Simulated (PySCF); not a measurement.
PySCF input (PW6B95/def2-TZVPD) for bent triplet MgCl2 (the ground state is a linear singlet):

```python
from pyscf import gto, scf, dft

mol = gto.M(
    atom='''
    Mg    0.76862717    0.74646260    1.00834911
    Cl    0.69058726   -0.01949835   -1.26968230
    Cl   -1.23314762   -0.50741643    0.55790645
    ''',
    basis='def2-tzvpd',
    charge=0,
    spin=2,
    verbose=4,
)

mf = dft.UKS(mol, xc='pw6b95').density_fit(auxbasis='def2-universal-jkfit')
mf.grids.level = 3
mf.conv_tol = 1e-9
mf.max_cycle = 100
mf.max_memory = 1500
mf.kernel()
if not mf.converged:
    mf = mf.newton()
    mf.kernel(mf.make_rdm1())
for _ in range(2):
    mo, _, stable, _ = mf.stability(return_status=True)
    if stable:
        break
    mf.kernel(mf.make_rdm1(mo, mf.mo_occ))
mf.analyze()
```

Output from the last SCF cycle through MO #104 (the remaining orbitals, populations and dipole follow it):

```
Extra cycle  E= -1121.43667110184  delta_E= -1.21e-10  |g|= 3.93e-06  |ddm|= 1.98e-05
converged SCF energy = -1121.43667110184  <S^2> = 2.0041951  2S+1 = 3.0027954
uhf_internal: lowest eigs of H = [0.09450786 0.13674714 0.16023613]
<class 'pyscf.df.df_jk.DFUKS'> wavefunction is stable in the internal stability analysis
**** SCF Summaries ****
Total Energy =                       -1121.436671101836737
Nuclear Repulsion Energy =             146.471889724803162
One-electron Energy =                -1843.275283469537044
Two-electron Energy =                  575.366722642897230
Two-electron Coulomb Energy =          649.321861505050947
DFT Exchange-Correlation Energy =      -73.955138862153689
HOMO-LUMO gap [eV] =                     0.237233881266849
**** MO energy ****
                             alpha | beta                alpha | beta
MO #1   energy= -101.939342635053  | -101.934444612755  occ= 1 | 1
MO #2   energy= -101.939329779011  | -101.934422451571  occ= 1 | 1
MO #3   energy= -47.1376292180243  | -47.1348516169834  occ= 1 | 1
MO #4   energy= -9.57790250897151  | -9.57378450327671  occ= 1 | 1
MO #5   energy= -9.57789209163952  | -9.57377556070016  occ= 1 | 1
MO #6   energy= -7.31446037422275  | -7.30091320996423  occ= 1 | 1
MO #7   energy= -7.31443983690914  | -7.30090130922772  occ= 1 | 1
MO #8   energy= -7.30425973502047  | -7.30016169057698  occ= 1 | 1
MO #9   energy= -7.30425180671739  | -7.30015110402787  occ= 1 | 1
MO #10  energy= -7.30251583673762  | -7.29980315916397  occ= 1 | 1
MO #11  energy= -7.30250628726533  | -7.29978730379824  occ= 1 | 1
MO #12  energy= -3.21971097480817  | -3.21434313628473  occ= 1 | 1
MO #13  energy= -1.9422718299665   | -1.93898085553096  occ= 1 | 1
MO #14  energy= -1.94092807095816  | -1.93780108443534  occ= 1 | 1
MO #15  energy= -1.94058647042346  | -1.93569452415132  occ= 1 | 1
MO #16  energy= -0.864479443957688 | -0.834867866079257 occ= 1 | 1
MO #17  energy= -0.828774526483809 | -0.796696919922042 occ= 1 | 1
MO #18  energy= -0.43873146546423  | -0.3998723526033   occ= 1 | 1
MO #19  energy= -0.395389113686729 | -0.360673377539474 occ= 1 | 1
MO #20  energy= -0.370482296460392 | -0.357707224930276 occ= 1 | 1
MO #21  energy= -0.362518285850908 | -0.34925827760728  occ= 1 | 1
MO #22  energy= -0.33859647433471  | -0.328415009437543 occ= 1 | 1
MO #23  energy= -0.322176553615402 | -0.193538474738077 occ= 1 | 0
MO #24  energy= -0.202256659144137 | -0.093332789238552 occ= 1 | 0
MO #25  energy= -0.0400235345466506 | -0.00996385431828028 occ= 0 | 0
MO #26  energy= -0.0207454675989291 | 0.00563712138459643 occ= 0 | 0
MO #27  energy= 0.00260517686999024 | 0.0196308460312499 occ= 0 | 0
MO #28  energy= 0.0247380640573706 | 0.0509008321829902 occ= 0 | 0
MO #29  energy= 0.0424712975732719 | 0.0560543325556621 occ= 0 | 0
MO #30  energy= 0.0452510536763137 | 0.0568504851816893 occ= 0 | 0
MO #31  energy= 0.0610075318644802 | 0.0694351061562735 occ= 0 | 0
MO #32  energy= 0.0630274434750363 | 0.0749439674704527 occ= 0 | 0
MO #33  energy= 0.0673851442296905 | 0.0830363007504716 occ= 0 | 0
MO #34  energy= 0.0691701424047221 | 0.0850366062070846 occ= 0 | 0
MO #35  energy= 0.0707541641572279 | 0.0850910956286036 occ= 0 | 0
MO #36  energy= 0.096525769650155  | 0.108492411871271  occ= 0 | 0
MO #37  energy= 0.0975870097252867 | 0.112988014061211  occ= 0 | 0
MO #38  energy= 0.110435883344499  | 0.136162942536816  occ= 0 | 0
MO #39  energy= 0.126704110722848  | 0.139582371191773  occ= 0 | 0
MO #40  energy= 0.131417189947514  | 0.155362215792823  occ= 0 | 0
MO #41  energy= 0.168891443100406  | 0.179153065172893  occ= 0 | 0
MO #42  energy= 0.18083066805417   | 0.191062498150489  occ= 0 | 0
MO #43  energy= 0.18815484923045   | 0.197963664155719  occ= 0 | 0
MO #44  energy= 0.199611103330261  | 0.217166564284114  occ= 0 | 0
MO #45  energy= 0.228103149182677  | 0.23996382669171   occ= 0 | 0
MO #46  energy= 0.229129369378557  | 0.245650144487529  occ= 0 | 0
MO #47  energy= 0.239098571567565  | 0.25038629406622   occ= 0 | 0
MO #48  energy= 0.258109824153683  | 0.265824752725065  occ= 0 | 0
MO #49  energy= 0.258966447340487  | 0.278957537853501  occ= 0 | 0
MO #50  energy= 0.268723618350039  | 0.279573568711096  occ= 0 | 0
MO #51  energy= 0.269161749675998  | 0.281614484687066  occ= 0 | 0
MO #52  energy= 0.270514769794357  | 0.287005904661697  occ= 0 | 0
MO #53  energy= 0.292678430038469  | 0.301874560213592  occ= 0 | 0
MO #54  energy= 0.313928243117432  | 0.326512435608623  occ= 0 | 0
MO #55  energy= 0.343598367545113  | 0.365927482558629  occ= 0 | 0
MO #56  energy= 0.386067029340722  | 0.40494397282057   occ= 0 | 0
MO #57  energy= 0.391708308663717  | 0.418442055532793  occ= 0 | 0
MO #58  energy= 0.476406004689995  | 0.493009814687215  occ= 0 | 0
MO #59  energy= 0.4822968145427    | 0.496926608291843  occ= 0 | 0
MO #60  energy= 0.507359813710192  | 0.516707889423846  occ= 0 | 0
MO #61  energy= 0.536631571984155  | 0.559573463313811  occ= 0 | 0
MO #62  energy= 0.544456523769094  | 0.56126323673713   occ= 0 | 0
MO #63  energy= 0.571866289540715  | 0.587978666388089  occ= 0 | 0
MO #64  energy= 0.581250829829866  | 0.597390542674407  occ= 0 | 0
MO #65  energy= 0.598243760067976  | 0.611409677961561  occ= 0 | 0
MO #66  energy= 0.6013527285321    | 0.614770119512522  occ= 0 | 0
MO #67  energy= 0.602552456041639  | 0.619502433325373  occ= 0 | 0
MO #68  energy= 0.606093382477142  | 0.628172892769006  occ= 0 | 0
MO #69  energy= 0.612419545075638  | 0.629911129446856  occ= 0 | 0
MO #70  energy= 0.623943071060283  | 0.642802375305132  occ= 0 | 0
MO #71  energy= 0.638235849248458  | 0.659583057141058  occ= 0 | 0
MO #72  energy= 0.654367323105481  | 0.671930047757843  occ= 0 | 0
MO #73  energy= 0.683307713778858  | 0.701755145298282  occ= 0 | 0
MO #74  energy= 0.702483025941451  | 0.717142168096471  occ= 0 | 0
MO #75  energy= 0.706137243424678  | 0.732701393984115  occ= 0 | 0
MO #76  energy= 0.783088980386847  | 0.799558783328012  occ= 0 | 0
MO #77  energy= 0.811728283567275  | 0.822684223073436  occ= 0 | 0
MO #78  energy= 0.8295078178208    | 0.844391963317253  occ= 0 | 0
MO #79  energy= 1.0084127966602    | 1.021404185638     occ= 0 | 0
MO #80  energy= 1.15220692633337   | 1.16443826765482   occ= 0 | 0
MO #81  energy= 1.77188004264545   | 1.7866251928234    occ= 0 | 0
MO #82  energy= 1.79807273346257   | 1.81923729456557   occ= 0 | 0
MO #83  energy= 1.8320151084568    | 1.84544057323679   occ= 0 | 0
MO #84  energy= 1.87709831988651   | 1.89744330285797   occ= 0 | 0
MO #85  energy= 1.88388198134289   | 1.89785245554009   occ= 0 | 0
MO #86  energy= 1.93398421806729   | 1.941953344856     occ= 0 | 0
MO #87  energy= 1.93672044639821   | 1.95212088352229   occ= 0 | 0
MO #88  energy= 1.94224301103378   | 1.95881224125805   occ= 0 | 0
MO #89  energy= 1.95307698238155   | 1.95938935716918   occ= 0 | 0
MO #90  energy= 1.961949298117     | 1.98459483125473   occ= 0 | 0
MO #91  energy= 1.97002370275591   | 1.98485701793229   occ= 0 | 0
MO #92  energy= 1.99521621748329   | 2.00899225979922   occ= 0 | 0
MO #93  energy= 2.00759842532983   | 2.02237365668644   occ= 0 | 0
MO #94  energy= 2.03954973978657   | 2.06150010267302   occ= 0 | 0
MO #95  energy= 2.05708770198036   | 2.07548553836686   occ= 0 | 0
MO #96  energy= 2.0635083963743    | 2.07711122052966   occ= 0 | 0
MO #97  energy= 2.07114851769308   | 2.08519321739914   occ= 0 | 0
MO #98  energy= 2.07417429776351   | 2.08890332803768   occ= 0 | 0
MO #99  energy= 2.07534590560127   | 2.09500493645308   occ= 0 | 0
MO #100 energy= 2.08717419334651   | 2.09615175007484   occ= 0 | 0
MO #101 energy= 2.09755586118028   | 2.11126974458922   occ= 0 | 0
MO #102 energy= 2.13771176931767   | 2.15358551435505   occ= 0 | 0
MO #103 energy= 2.14323602680763   | 2.15680713519546   occ= 0 | 0
MO #104 energy= 2.14603065612262   | 2.16706668915278   occ= 0 | 0
```
